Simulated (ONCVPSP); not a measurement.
# Building the ONCV potential for ruthenium (LDA (Perdew-Zunger), scalar-relativistic).

ONCVPSP 4.0.1 was run on this input:

```
# ATOM AND REFERENCE CONFIGURATION
# atsym  z   nc   nv     iexc    psfile
  Ru 44.00    6    3        3      upf
#
#   n    l    f
    1    0    2.00
    2    0    2.00
    2    1    6.00
    3    0    2.00
    3    1    6.00
    3    2   10.00
    4    0    2.00
    4    1    6.00
    4    2    6.00
#
# PSEUDOPOTENTIAL AND OPTIMIZATION
# lmax
    3
#
#   l,   rc,      ep,       ncon, nbas, qcut
    0    1.20    0.00    4    8    5.60
    1    1.15    0.00    4    7    6.50
    2    1.30    0.00    5    9    6.50
    3    1.00    0.43    4    7   12.60
#
# LOCAL POTENTIAL
# lloc, lpopt,  rc(5),   dvloc0
    3    5    1.00    0.00
#
# VANDERBILT-KLEINMAN-BYLANDER PROJECTORs
# l, nproj, debl
    0    1    3.00
    1    1    1.30
    2    2    3.60
    3    0    1.00
#
# MODEL CORE CHARGE
# icmod, fcfact, rcfact
    0    0.00    0.00
#
# LOG DERIVATIVE ANALYSIS
# epsh1, epsh2, depsh
   -5.00    5.00    0.04
#
# OUTPUT GRID
# rlmax, drl
    6.00    0.01
#
# TEST CONFIGURATIONS
# ncnf
    4
# nvcnf
#   n    l    f
    4
    4    0    2.00
    4    1    6.00
    4    2    7.00
    5    0    1.00
#
    3
    4    0    2.00
    4    1    6.00
    4    2    7.00
#
    3
    4    0    2.00
    4    1    6.00
    4    2    5.00
#
    4
    4    0    2.00
    4    1    5.00
    4    2    7.00
    5    0    1.00
#
```

Command:

```bash
oncvpsp.x < Ru.dat > Ru.out
```

Output (shortened: citation, most of the input echo, consistency checks and plot data are left out):

```
ONCVPSP  (Optimized Norm-Conservinng Vanderbilt PSeudopotential)
scalar-relativistic version 4.0.1

#   n    l    f        energy (Ha)
    1    0    2.00    -8.0587572E+02
    2    0    2.00    -1.1654101E+02
    2    1    6.00    -1.0452806E+02
    3    0    2.00    -2.1120668E+01
    3    1    6.00    -1.7173097E+01
    3    2   10.00    -1.0800396E+01
    4    0    2.00    -3.5500984E+00
    4    1    6.00    -2.4458745E+00
    4    2    6.00    -8.9581931E-01

Reference configufation results
  iterations    22
  all-electron total energy (Ha)   -4.52531969D+03

Begin loop to  construct optimized pseudo wave functions
and semi-local pseudopoentials for all angular momenta

Calculating optimized projector #   1

 for l=   0

    Fraction of norm inside rc  0.732704
    Optimizing pswf for qcut=   5.61 a_B^-1,  ecut=  15.73 Ha
    Residual kinetic energy error=  2.75D-02 Ha

    Energy error per electron        Cutoff
         Ha          eV             Ha
         0.01000     0.27211       33.54
         0.00100     0.02721      112.59
         0.00010     0.00272      132.30
         0.00001     0.00027      199.57

Calculating optimized projector #   1

 for l=   1

    Fraction of norm inside rc  0.575784
    Optimizing pswf for qcut=   6.50 a_B^-1,  ecut=  21.14 Ha
    Residual kinetic energy error=  1.19D-02 Ha

    Energy error per electron        Cutoff
         Ha          eV             Ha
         0.01000     0.27211       22.58
         0.00100     0.02721       92.22
         0.00010     0.00272      112.92
         0.00001     0.00027      152.63

   Wellstate for l =  2  n =  6
     eigenvalue =   2.7042
     asymptotic potential =   3.2042
     half-point radius =  2.6606

Calculating optimized projector #   1

 for l=   2

    Fraction of norm inside rc  0.420514
    Optimizing pswf for qcut=   6.50 a_B^-1,  ecut=  21.15 Ha
    Residual kinetic energy error=  6.06D-03 Ha

    Energy error per electron        Cutoff
         Ha          eV             Ha
         0.01000     0.27211       19.67
         0.00100     0.02721       42.39
         0.00010     0.00272      148.85
         0.00001     0.00027      174.51

Calculating optimized projector #   2

 for l=   2

    Fraction of norm inside rc  0.058838
    Optimizing pswf for qcut=   6.50 a_B^-1,  ecut=  21.15 Ha
    Residual kinetic energy error=  8.21D-03 Ha

    Energy error per electron        Cutoff
         Ha          eV             Ha
         0.01000     0.27211       20.48
         0.00100     0.02721       27.54
         0.00010     0.00272       53.87
         0.00001     0.00027      186.89

   Wellstate for l =  3  n =  4
     eigenvalue =   0.4300
     asymptotic potential =   0.9300
     half-point radius =  2.7352

Calculating optimized projector #   1

 for l=   3

    Fraction of norm inside rc  0.040838
    Optimizing pswf for qcut=  12.59 a_B^-1,  ecut=  79.25 Ha
    Residual kinetic energy error=  6.31D-05 Ha

    Energy error per electron        Cutoff
         Ha          eV             Ha
         0.01000     0.27211       41.13
         0.00100     0.02721       60.76
         0.00010     0.00272       76.00
         0.00001     0.00027      172.89

Construct Vanderbilt / Kleinmman-Bylander projectors

B matrix Hermiticity error, ll=   2
   1   2   -3.3820E-04

  Orthonormal projector coefficients  1.0538E+01  4.2252E+00

Pseudoatom total energy  -93.650506

Diagnostic tests using Vanderbilt-Kleinman-Bylander pseudopotentials
  1 or more projectors used as specified by nproj input data

   l    rcore       rmatch      e in        delta e   norm test  slope test

   0   1.2022978   1.2388021  -3.5500984  -0.0000318   0.9999923   1.0000173

   1   1.1529917   1.1879990  -2.4458745  -0.0000327   0.9999968   1.0000394

   2   1.3073256   1.3470189  -0.8958193   0.0000120   1.0000901   1.0001137
   2   1.3073256   1.3470189   2.7041807   0.0000222   1.0004280   1.0004280

   3   1.0047838   1.0352912   0.4300000   0.0000939   1.0000078   1.0000078

 Testing for bound ghosts
   n   l    E NL Schr. Eq   E Basis Diag.   E Cutoff

       0                       -9.584357    130.37  WARNING - GHOST(-)
   1   0       -3.550130       -3.550010    130.37

   2   1       -2.445907       -2.444594    115.80

   3   2       -0.895807       -0.884713    258.76

 Testing for highly-localized positive-energy ghosts
       l    <radius>/rc     E Basis Diag.   E Cutoff

Test configuration 0

   n   l     f        eae           eps        diff
   1   0  2.0000 -805.87571539
   2   0  2.0000 -116.54101352
   2   1  6.0000 -104.52805557
   3   0  2.0000  -21.12066819
   3   1  6.0000  -17.17309680
   3   2 10.0000  -10.80039596
   4   0  2.0000   -3.55009837   -3.55013017   -3.18D-05
   4   1  6.0000   -2.44587448   -2.44590721   -3.27D-05
   4   2  6.0000   -0.89581931   -0.89580734    1.20D-05

    Total energies and differences
      AE_ref= -4.52531969D+03  AE_tst= -4.52531969D+03  dif=  0.00D+00
      PS_ref= -9.36505059D+01  PS_tst= -9.36505059D+01  dif=  1.85D-13
      PSP excitation error= -1.85D-13

Test configuration 1

   n   l     f        eae           eps        diff
   1   0  2.0000 -805.12544694
   2   0  2.0000 -115.79061261
   2   1  6.0000 -103.77773285
   3   0  2.0000  -20.37131925
   3   1  6.0000  -16.42377063
   3   2 10.0000  -10.05094513
   4   0  2.0000   -2.80915981   -2.80858646    5.73D-04
   4   1  6.0000   -1.70989852   -1.70938016    5.18D-04
   4   2  7.0000   -0.19852881   -0.19802680    5.02D-04
   5   0  1.0000   -0.16604104   -0.16669000   -6.49D-04

    Total energies and differences
      AE_ref= -4.52531969D+03  AE_tst= -4.52627703D+03  dif= -9.57D-01
      PS_ref= -9.36505059D+01  PS_tst= -9.46088791D+01  dif= -9.58D-01
      PSP excitation error=  1.03D-03

Test configuration 2

   n   l     f        eae           eps        diff
   1   0  2.0000 -805.39932708
   2   0  2.0000 -116.06041084
   2   1  6.0000 -104.04780158
   3   0  2.0000  -20.64246309
   3   1  6.0000  -16.69490116
   3   2 10.0000  -10.32171608
   4   0  2.0000   -3.08356820   -3.08397215   -4.04D-04
   4   1  6.0000   -1.98541437   -1.98567111   -2.57D-04
   4   2  7.0000   -0.47049890   -0.47051499   -1.61D-05

    Total energies and differences
      AE_ref= -4.52531969D+03  AE_tst= -4.52599724D+03  dif= -6.78D-01
      PS_ref= -9.36505059D+01  PS_tst= -9.43281053D+01  dif= -6.78D-01
      PSP excitation error=  4.00D-05

Test configuration 3

   n   l     f        eae           eps        diff
   1   0  2.0000 -806.43331679
   2   0  2.0000 -117.10489178
   2   1  6.0000 -105.09150117
   3   0  2.0000  -21.67833750
   3   1  6.0000  -17.73074377
   3   2 10.0000  -11.35901120
   4   0  2.0000   -4.08382497   -4.08303575    7.89D-04
   4   1  6.0000   -2.97045941   -2.96984662    6.13D-04
   4   2  5.0000   -1.38049020   -1.38014538    3.45D-04

    Total energies and differences
      AE_ref= -4.52531969D+03  AE_tst= -4.52418602D+03  dif=  1.13D+00
      PS_ref= -9.36505059D+01  PS_tst= -9.25169042D+01  dif=  1.13D+00
      PSP excitation error=  6.12D-05

Test configuration 4

psatom: WARNING lschvkbb convergence error n,l,iter=   2   0   2
ea(ii),et,emin,emax -7.223441E-01 -7.945785E-01 -7.945785E-01 -7.945785E-01
run_config: WARNING for fully non-local PS atom, stg. 2
 WARNING no output for configuration 5
```

Note: ghosts flagged at negative energy: s at -260.8 eV; no localised positive-energy state flagged. A true bound ghost makes a file unfit for plane-wave use.

The run took about 2.4 s on one core of a shared server CPU.
